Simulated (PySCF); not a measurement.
## Static response to an electric field

Species: C6H6F3P.
Cartesian coordinates in Å at the PBE0-D3(BJ)/def2-SVP level; atoms count from 1:
```
atom  x, y, z in Å
F1    -1.6045   -0.7174   -1.7460
C2    -1.9692   -0.3015   -0.5335
F3    -2.6785   -1.2839    0.0329
F4    -2.7930    0.7393   -0.6960
C5    -0.7684    0.0743    0.3230
C6    -0.0403    1.2436   -0.2859
C7     1.2771    1.4533   -0.2069
P8     2.4170    0.3996    0.7352
C9     1.4184   -1.1172    0.7239
C10    0.0907   -1.1368    0.5741
H11   -1.2203    0.3954    1.2840
H12   -0.6678    1.9711   -0.8099
H13    1.7011    2.3526   -0.6654
H14    3.3235    0.0668   -0.3211
H15    1.9440   -2.0552    0.9305
H16   -0.4437   -2.0882    0.6571
```

Level: CAM-B3LYP/def2-SVPD (PySCF), static field, nuclei fixed, core orbitals frozen in the response. The polarisability tensor in these axes (au):

```
x   122.95   4.47   7.32
y     4.47  88.13  -5.79
z     7.32  -5.79  72.87
```

Problem. What are the eigenvalues, a third of the trace, and Δα (Δα² = ½Σ(αi − αj)² over the three pairs)?

Solution. Principal values 69.61, 89.98 and 124.36 au; mean 94.65 au = 14.03 Å³ = 15.61 × 10⁻⁴⁰ C²·m²/J; Δα = 47.93 au (51 % of the mean).

Problem. What is the dipole moment, and where does it point?

Solution. (1.40, 0.27, 0.54) D, 1.52 D in size, pointing from the negative to the positive side. Measured along this direction, the outermost atoms are F4 and F3 at the negative end and H14 at the positive end.

Problem. Refractivity n − 1 of an ideal gas of it at 298.15 K and 1 atm, from the electronic α?

Solution. N = p/kT = 2.4615 × 10¹⁹ cm⁻³, so n − 1 = 2π × N × 14.03 × 10⁻²⁴ cm³ = 2169 × 10⁻⁶ at long wavelengths.

Problem. Estimate the molar refractivity from the static electronic polarisability.

Solution. Lorentz–Lorenz: R = (4π/3)N_A α = 2.5225 cm³/(mol·Å³) × 14.03 Å³ = 35.4 cm³/mol, in the limit of long wavelengths.

Problem. Along which axes do the principal values lie, and how far do the nuclei extend along each?

Solution. Largest value along (0.99, 0.10, 0.13), where the nuclei span 6.01 Å; middle along (-0.05, 0.94, -0.34), 4.69 Å; least along (-0.16, 0.33, 0.93), 3.13 Å. The response follows the extents in order.

Problem. What are the principal values of the traceless quadrupole moment, Θ = ½Σq(3rr − r²1), about the centre of nuclear charge?

Solution. -10.54, 2.66, 7.88 D·Å. The values depend on the origin, since the dipole doesn't vanish. The electronic extent ⟨r²⟩ about the same centre is 1727 bohr², a root-mean-square distance of 2.40 Å for the 84 electrons.

Geometry: PBE0-D3(BJ)/def2-SVP, one conformer, isolated molecule.

Run time: the TDDFT CAM-B3LYP/def2-SVPD run behind this (16 atoms in its input) needed 3.2 min on one thread of Arm Neoverse V2, with a peak memory of 1.4 GiB. The host was shared, so the time is rough.
